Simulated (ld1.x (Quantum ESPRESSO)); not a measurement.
# tantalum (Ta) TM: all-electron and pseudo phase curves

Ta (Z = 73), norm-conserving Troullier–Martins (Kleinman–Bylander form), made with ld1.x (Quantum ESPRESSO) 7.5 (PBE, scalar-relativistic). Core [Kr] 4d10, reference 4f14 5s2 5p6 5d3 6s2 6p0. Waves: 5s (bound): rc 1.65 bohr; 5p (bound): rc 1.75 bohr; 4f (bound): rc 1.00 bohr; 5d (bound): rc 2.40 bohr. Local part: the d channel. Core correction: a·sin(br)/r model core, default radius (core density twice the valence density).

Occupied shells without a wave of their own: 6s. They enter only through the test configuration that unscreens the potential, and ld1.x also counts them in the model core charge.

The phase is arctan(r·u′/u) with u = r·R(r), unwrapped; energies in Ry, scanned from -7 to 5 Ry. A pole is an energy at which the radial function vanishes at the test radius. The pseudo phase is shifted by a multiple of π to meet the all-electron one at the reference energy, and phase errors are pseudo minus all-electron; the curves can meet again beyond the range given. Levels narrower than the energy grid can be missing from the lists of poles.

```csv
channel,radius (bohr),reference energy (Ry),"poles, all-electron","poles, pseudo",unbroken range about the reference energy with phases within 0.05 rad,phase error 1 Ry above the reference energy (rad)
s,2.59,-5.37,"-5.33, 2.62","-5.33, 3.31",below -1.1,+0.001
p,2.59,-2.90,"-2.77, 4.38","-2.77, 2.57",below -0.5,-0.005
d,2.59,-0.26,0.51,0.51,the whole range,+0.001
f,2.59,-1.82,"-1.80, 4.08","-1.80, 4.47",below 1.2,+0.002
```

The potential misses its own reference levels by up to 0.6 eV. ld1.x takes every shell without a wave as core, so the model core holds the 6s electrons as well and exchange and correlation see them twice. This cancels in the reference configuration, but the file is broken for other ones, and its errors say nothing about a proper core correction.

Phases in the d channel:

```tsv
E (Ry)	all-electron	pseudo
-7.00	1.423	1.423
-6.74	1.420	1.420
-6.48	1.417	1.417
-6.22	1.413	1.413
-5.96	1.410	1.410
-5.70	1.406	1.406
-5.44	1.402	1.402
-5.18	1.397	1.397
-4.92	1.392	1.392
-4.66	1.387	1.387
-4.40	1.381	1.381
-4.14	1.375	1.375
-3.88	1.367	1.367
-3.62	1.359	1.359
-3.36	1.350	1.350
-3.10	1.339	1.339
-2.84	1.326	1.327
-2.58	1.311	1.312
-2.32	1.293	1.293
-2.06	1.270	1.270
-1.80	1.240	1.240
-1.54	1.197	1.197
-1.28	1.133	1.133
-1.02	1.022	1.022
-0.76	0.785	0.785
-0.50	0.128	0.128
-0.24	-0.882	-0.882
0.02	-1.312	-1.312
0.28	-1.486	-1.486
0.54	-1.581	-1.580
0.80	-1.645	-1.644
1.06	-1.696	-1.695
1.32	-1.742	-1.741
1.58	-1.789	-1.787
1.84	-1.841	-1.838
2.10	-1.904	-1.900
2.36	-1.987	-1.982
2.62	-2.107	-2.100
2.88	-2.300	-2.288
3.14	-2.634	-2.616
3.40	-3.165	-3.143
3.66	-3.705	-3.693
3.92	-4.051	-4.047
4.18	-4.249	-4.248
4.44	-4.369	-4.370
4.70	-4.449	-4.451
4.96	-4.506	-4.508
```

Run time: the calculation behind this took 9.4 s of wall time on one thread (processor not recorded).
